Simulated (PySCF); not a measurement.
Fill in the blanks.

2-vinylpyridine, C7H7N.
Numbering: `[CH2:1]=[CH:2][c:3]1[cH:4][cH:5][cH:6][cH:7][n:8]1` (hydrogens: H9, H10 on C1; H11 on C2; H12 on C4; H13 on C5; H14 on C6; H15 on C7)

Conformer (atom-mapped SMILES and torsion angles): `[CH2:1]=[CH:2][c:3]1[cH:4][cH:5][cH:6][cH:7][n:8]1`: C1–C2–C3–C4 180°.

```json
{"property": "point group of the GFN2-xTB geometry", "level": "GFN2-xTB", "value": "?"}
{"property": "rotational constants A, B, C of the GFN2-xTB geometry", "level": "GFN2-xTB", "value": "?"}
{"property": "dipole moment", "level": "CAM-B3LYP/def2-SVPD", "value": "1.88 D"}
{"property": "HOMO energy", "level": "CAM-B3LYP/def2-SVPD", "value": "?"}
{"property": "LUMO energy", "level": "CAM-B3LYP/def2-SVPD", "value": "-0.30 eV"}
{"property": "lowest singlet excitation", "level": "TDDFT CAM-B3LYP/def2-SVPD", "value": "4.71 eV (263 nm, f = 0.002)"}
{"property": "strongest line among the 8 lowest singlet transitions", "level": "TDDFT CAM-B3LYP/def2-SVPD", "value": "S7 at 6.98 eV (178 nm, f = 0.358)"}
{"property": "lowest triplet excitation (Tamm–Dancoff)", "level": "TDA CAM-B3LYP/def2-SVPD", "value": "3.29 eV"}
{"property": "static isotropic polarisability", "level": "CAM-B3LYP/def2-SVPD", "value": "89.7 au"}
{"property": "electronic spatial extent ⟨r²⟩ about the centre of nuclear charge", "level": "CAM-B3LYP/def2-SVPD", "value": "928 bohr²"}
{"property": "13C chemical shifts (computed TMS as zero) by class", "level": "GIAO PBE0/pcSseg-1", "value": "160.4 (C3), 155.4 (C7), 142.7 (C5), 142.7 (C2), 128.8 (C1), 128.3 (C4), 126.8 (C6) ppm"}
{"property": "1H chemical shifts (computed TMS as zero) by class", "level": "GIAO PBE0/pcSseg-1", "value": "8.92 (H15), 7.90 (H13), 7.49 (H9), 7.22 (H14), 7.19 (H12), 6.88 (H11), 5.89 (H10) ppm"}
{"property": "isotropic shieldings of nuclei other than C and H, by class", "level": "GIAO PBE0/pcSseg-1", "value": "-75 (N8) ppm"}
{"property": "largest of the computed one-bond spin–spin couplings (means over like bonds)", "level": "B3LYP/pcJ-1, spin–dipole term left out", "value": "13C–1H +181.8 (C7–H15), 13C–1H +168.9 (C1–H9), 13C–1H +168.8 (C6–H14), 13C–1H +166.2 (C4–H12), 13C–1H +165.7 (C5–H13), 13C–1H +164.1 (C1–H10), 13C–1H +158.7 (C2–H11), 13C–13C +78.6 (C1–C2) Hz"}
```

Gas-phase values; electronic properties from PySCF, density fitting. The structure is a single GFN2-xTB conformer in the gas phase; no vibrational or solvent corrections.

(1) Give the point group of the GFN2-xTB geometry.

(2) What are the rotational constants A, B, C of the GFN2-xTB geometry?

(3) What is the HOMO energy?

Answers

(1) Cs.

(2) 5.380, 1.656, 1.266 GHz.

(3) -8.02 eV.

No computed singlet falls in the visible range (750 to 380 nm, 1.65 to 3.26 eV); S1 lies 1.45 eV above its blue end. The rotational constants make it an asymmetric top with κ = (2B − A − C)/(A − C) = -0.81, nearer the prolate limit (−1). The polarisability is 13.29 Å³ as a volume (1 au = 0.148185 Å³), or 1.60 au for each of the 56 electrons. The vertical singlet–triplet gap S1 − T1 is 1.42 eV (TDDFT singlet less Tamm–Dancoff triplet; S1: HOMO−1→LUMO, weight 0.95; T1: HOMO→LUMO, weight 0.84). The dipole equals about 6.3 × 10⁻³⁰ C·m (1 D = 3.33564 × 10⁻³⁰ C·m).

Wall times with 15 atoms in the input: PBE0/pcSseg-1 NMR shielding, 23 s; TDDFT CAM-B3LYP/def2-SVPD, 65 s; B3LYP/pcJ-1 indirect spin-spin coupling, 1.8 min. They ran on one thread (processor not recorded). Each time covers all that its run computed.
